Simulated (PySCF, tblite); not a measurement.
Isomers of C10H12O. Level: GFN2-xTB in tblite, geometry and Hessian alike; calculated harmonic values, unscaled, isolated species. The method is semi-empirical: single wavenumbers can be off by several per cent or more. One conformer each.

Electronic energies: PBE0/pcSseg-1 single points on the GFN2-xTB geometries (PySCF, gas phase).

```csv
SMILES,"electronic energy, lowest = 0 (kcal/mol)"
CC(C)C(=O)c1ccccc1,0.0
C#C[C@@H]1C(=O)CCC[C@H]1C=C,63.9
Cc1cc(C)c(C=O)c(C)c1,1.5
C[C@H](O)C1=C/C=C\C=C/C=C\1,59.7
COc1c(C)ccc2c1CC2,31.1
CC#CC1=C(CC)CCC1=O,41.3
CC(C)OC1c2ccccc21,68.0
C=C(C)c1ccc(OC)cc1,24.3
C#C[C@@H]1CC[C@H](C(C)=O)C1=C,63.6
```

**Question.** How do GFN2-xTB zero-point energies change the relative energies?

**Answer.** 
| SMILES | ZPE (kcal/mol) | of it from modes above 1550 cm⁻¹ | electronic (kcal/mol) | with ZPE, lowest = 0 (kcal/mol) | lowest mode (cm⁻¹) | rings |
| --- | --- | --- | --- | --- | --- | --- |
| CC(C)C(=O)c1ccccc1 | 119.3 | 59.4 | 0.0 | 0.0 | 9i | 1 |
| Cc1cc(C)c(C=O)c(C)c1 | 118.2 | 58.7 | 1.5 | 0.3 | 14 | 1 |
| C=C(C)c1ccc(OC)cc1 | 118.4 | 59.3 | 24.3 | 23.4 | 52 | 1 |
| COc1c(C)ccc2c1CC2 | 119.4 | 56.3 | 31.1 | 31.2 | 69 | 2 |
| CC#CC1=C(CC)CCC1=O | 117.8 | 59.7 | 41.3 | 39.8 | 17 | 1 |
| C[C@H](O)C1=C/C=C\C=C/C=C\1 | 117.4 | 62.3 | 59.7 | 57.8 | 2i | 1 |
| C#C[C@@H]1CC[C@H](C(C)=O)C1=C | 117.7 | 60.6 | 63.6 | 62.0 | 12 | 1 |
| C#C[C@@H]1C(=O)CCC[C@H]1C=C | 118.7 | 60.3 | 63.9 | 63.3 | 62 | 1 |
| CC(C)OC1c2ccccc21 | 118.6 | 56.8 | 68.0 | 67.3 | 36 | 2 |

The zero-point energies span 2.0 kcal/mol, from `C[C@H](O)C1=C/C=C\C=C/C=C\1` to `COc1c(C)ccc2c1CC2`. Slightly imaginary modes are left out of the zero-point energy: `CC(C)C(=O)c1ccccc1` 9.3i cm⁻¹ and `C[C@H](O)C1=C/C=C\C=C/C=C\1` 2.1i cm⁻¹. The order is unchanged.

**Question.** And how do the electronic energies of GFN2-xTB itself compare?

**Answer.** `CC(C)C(=O)c1ccccc1` 4.4; `Cc1cc(C)c(C=O)c(C)c1` 0.0; `C=C(C)c1ccc(OC)cc1` 13.2; `COc1c(C)ccc2c1CC2` 8.7; `CC#CC1=C(CC)CCC1=O` 30.9; `C[C@H](O)C1=C/C=C\C=C/C=C\1` 56.0; `C#C[C@@H]1CC[C@H](C(C)=O)C1=C` 48.4; `C#C[C@@H]1C(=O)CCC[C@H]1C=C` 50.3; `CC(C)OC1c2ccccc21` 51.9 kcal/mol, lowest = 0. Against the energies above, taken from the same isomer `CC(C)C(=O)c1ccccc1`, the largest difference is 26.8 kcal/mol.

**Question.** What do entropy and thermal enthalpy add at 298.15 K and 1 bar (rigid rotor, harmonic oscillator, one conformer each)?

**Answer.** 
```tsv
SMILES	point group	symmetry number	S (cal/(mol K))	H − H(0) (kcal/mol)	ZPE + H − H(0) − TS (kcal/mol)
C=C(C)c1ccc(OC)cc1	C1	1	102.7	7.53	95.3
COc1c(C)ccc2c1CC2	Cs	1	100.1	7.26	96.8
C#C[C@@H]1C(=O)CCC[C@H]1C=C	C1	1	102.0	7.49	95.8
CC(C)OC1c2ccccc21	C1	1	102.4	7.36	95.4
```

Not tabulated: `CC(C)C(=O)c1ccccc1` (lowest mode only 9i cm⁻¹); `Cc1cc(C)c(C=O)c(C)c1` (lowest mode only 14 cm⁻¹); `CC#CC1=C(CC)CCC1=O` (lowest mode only 17 cm⁻¹); `C[C@H](O)C1=C/C=C\C=C/C=C\1` (lowest mode only 2i cm⁻¹); `C#C[C@@H]1CC[C@H](C(C)=O)C1=C` (lowest mode only 12 cm⁻¹).

Wall times with 23 atoms in the input, where recorded: PBE0/pcSseg-1 NMR shielding in PySCF (9 runs), 41 s to 2.4 min each. They ran on one thread of various Arm Neoverse and Intel Xeon processors (where recorded). Some hosts were shared, so the times are rough.
